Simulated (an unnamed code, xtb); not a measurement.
**C4H6ClF3O: which of two isomers lies lower**

We compare I, `CO[C@H](CCl)C(F)(F)F`, a singlet, with II, `FC(F)(F)COCCCl`, a singlet. Both are isolated molecules in the gas phase, relaxed with B3LYP-D3(BJ)/def2-SVP; each stands in its lowest conformer found.

Estimate which is lower in electronic energy at CCSD(T)/def2-SVP + ΔMP2/def2-TZVPP, and by roughly how much.

Too close to call at this level: CCSD(T)/def2-SVP + ΔMP2/def2-TZVPP gives E(II) − E(I) = −1.01 kJ/mol.

How the difference moves with the method:

```tsv
level	geometry	E(II) − E(I) (kJ/mol)	departure from the last row (kJ/mol)	job, with rough time for the two
GFN2-xTB	GFN2-xTB	−0.97	+0.05	optimisation
HF/STO-3G	GFN2-xTB	−6.18	−5.16	single point, 0.54 s
r2SCAN-D4/def2-SVP	GFN2-xTB	+0.21	+1.22	single point, 5 s
B3LYP-D3(BJ)/def2-SVP	B3LYP-D3(BJ)/def2-SVP	−0.43	+0.58	optimisation, 61 s
HF/def2-SVP	B3LYP-D3(BJ)/def2-SVP	−7.88	−6.87	part of the CCSD(T) run
MP2/def2-SVP	B3LYP-D3(BJ)/def2-SVP	+2.41	+3.42	part of the CCSD(T) run
CCSD(T)/def2-SVP	B3LYP-D3(BJ)/def2-SVP	+1.76	+2.78	single point
CCSD(T)/def2-SVP + ΔMP2/def2-TZVPP	B3LYP-D3(BJ)/def2-SVP	−1.01		single point, 3.4 min
```

As drawn, both hold the same kinds of bond in the same numbers. Structure I has 1 methyl group, II 0.

The largest departure from CCSD(T)/def2-SVP + ΔMP2/def2-TZVPP is that of HF/def2-SVP, 6.87 kJ/mol. The last row adds to CCSD(T) the change of the MP2 difference between the two basis sets, here −2.78 kJ/mol.

With thermal terms from frequencies at re-optimised GFN2-xTB minima (ideal gas, soft modes damped towards free rotors, one conformer each, 298.15 K, 1 atm): the zero-point term adds +1.41 kJ/mol; ΔH is −0.11 and ΔG −0.33 kJ/mol.

The correlated steps freeze 13 core orbitals. Mirror images aren't counted in ΔG. Programs: unnamed code, xtb 6.7.1; the last row on 4 threads of Arm Neoverse V1 on a shared host.

Wall-clock times with 15 atoms in the input: unnamed code (10 runs), 0.26 to 88 s each. They ran on 4 threads of Arm Neoverse V1. The machines were shared, and the unnamed code was a development build.
